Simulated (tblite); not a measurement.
Compound: C₇H₁₃OPSi.
Structure used (GFN2-xTB), in Å, numbered top down from 1:
```xyz
23
C7H13OPSi angstrom
O     -1.7810    0.8455    1.6248
P     -0.8295    0.2542    0.6760
C     -1.6243   -0.4998   -0.7813
C     -2.9011    0.1469   -1.2309
C     -2.9454   -1.1664   -0.5296
C      0.5208    1.2801    0.0417
C      1.6959    0.6553    0.0877
Si     3.3321    1.3943   -0.4859
C      1.6660   -0.7589    0.6125
C      0.3484   -0.9933    1.3506
H     -0.9590   -0.9164   -1.5258
H     -3.2311    1.0133   -0.6759
H     -3.1121    0.1870   -2.2894
H     -3.1862   -2.0559   -1.0931
H     -3.3065   -1.1712    0.4889
H      0.3735    2.2868   -0.3125
H      4.2699    1.3708    0.6385
H      3.1030    2.7583   -0.9547
H      3.8518    0.5559   -1.5705
H      2.5262   -0.9416    1.2607
H      1.7573   -1.4397   -0.2391
H      0.4457   -0.7637    2.4149
H     -0.0193   -2.0145    1.2544
```

Computed values, GFN2-xTB/tblite, gas phase, harmonic and unscaled. Errors from tens to a few hundred cm⁻¹ against measured bands are possible. Modes of hydrogen on silicon can be 10 to 20 % off. One conformer, not necessarily the lowest.

Harmonic wavenumbers (cm⁻¹): 30.4, 51.7, 69.5, 93.5, 153.2, 171.5, 184.6, 246.2, 261.1, 311.1, 360.3, 395.8, 432.6, 494.4, 538.9, 562.0, 634.9, 737.4, 753.3, 770.4, 772.5, 779.4, 783.8, 791.2, 806.3, 828.1, 854.7, 938.0, 963.1, 985.0, 1003.2, 1012.3, 1055.2, 1067.3, 1070.3, 1089.0, 1090.7, 1151.6, 1155.1, 1184.3, 1209.3, 1223.0, 1270.8, 1302.6, 1327.6, 1420.8, 1433.4, 1473.0, 1475.1, 1631.4, 2245.0, 2260.5, 2294.0, 2937.0, 2957.6, 2969.5, 2986.8, 3042.2, 3076.5, 3078.3, 3083.0, 3090.8, 3100.2.

A = 2048, B = 542.3, C = 520.3 MHz; mass 172.047 u (most abundant isotopes); point group C1, symmetry number 1.

Q: Zero-point energy?

A: Half the sum of the wavenumbers: 38761 cm⁻¹ = 110.82 kcal/mol.

Q: Give the ideal-gas entropy at 500 K and 1 bar in the rigid-rotor, harmonic-oscillator model (classical rotation).

A: Translation 43.93, rotation 32.24, vibration 65.58: S = 141.7 cal/(mol K).

Q: And Cp and H(500 K) − H(0)?

A: Cp = 71.80 cal/(mol K), of which vibrations give 63.85 (their classical limit is 63 R = 125.2); H(500 K) − H(0) = 20.52 kcal/mol without the zero-point energy, 16.55 from vibrations.

Q: Which modes carry the vibrational entropy at 500 K?

A: 30.4 cm⁻¹: 6.83; 51.7 cm⁻¹: 5.78; 69.5 cm⁻¹: 5.19; 93.5 cm⁻¹: 4.60; 153.2 cm⁻¹: 3.63; 171.5 cm⁻¹: 3.41 cal/(mol K); the other 57 give 36.14 together.

Q: How do the functions run with temperature in this model?

A: 
```json
{"T (K)": "150", "S (cal/(mol K))": "86.0", "Cp (cal/(mol K))": "27.8", "H − H(0) (kcal/mol)": "2.74", "G − H(0) (kcal/mol)": "-10.16", "ln q(vib)": "4.55"}
{"T (K)": "250", "S (cal/(mol K))": "103.2", "Cp (cal/(mol K))": "41.0", "H − H(0) (kcal/mol)": "6.17", "G − H(0) (kcal/mol)": "-19.63", "ln q(vib)": "7.96"}
{"T (K)": "298.15", "S (cal/(mol K))": "111.0", "Cp (cal/(mol K))": "47.8", "H − H(0) (kcal/mol)": "8.30", "G − H(0) (kcal/mol)": "-24.79", "ln q(vib)": "9.58"}
{"T (K)": "400", "S (cal/(mol K))": "126.9", "Cp (cal/(mol K))": "61.0", "H − H(0) (kcal/mol)": "13.86", "G − H(0) (kcal/mol)": "-36.91", "ln q(vib)": "13.00"}
{"T (K)": "600", "S (cal/(mol K))": "155.6", "Cp (cal/(mol K))": "80.4", "H − H(0) (kcal/mol)": "28.15", "G − H(0) (kcal/mol)": "-65.23", "ln q(vib)": "19.65"}
{"T (K)": "900", "S (cal/(mol K))": "191.9", "Cp (cal/(mol K))": "98.2", "H − H(0) (kcal/mol)": "55.18", "G − H(0) (kcal/mol)": "-117.55", "ln q(vib)": "29.04"}
```

q(vib) and H(0) count from the zero-point level.

Hindered rotation and anharmonicity are outside this model. Other conformers, if any are populated, would add a mixing term that is left out. The structure is chiral; the term R ln 2 for an equal mix with its mirror image is left out.

The GFN2-xTB harmonic vibrations run behind this (23 atoms in its input) took 1.4 s on one thread of Arm Neoverse V1, with a peak memory of 0.18 GiB. The host was shared with other jobs, which can slow a run.
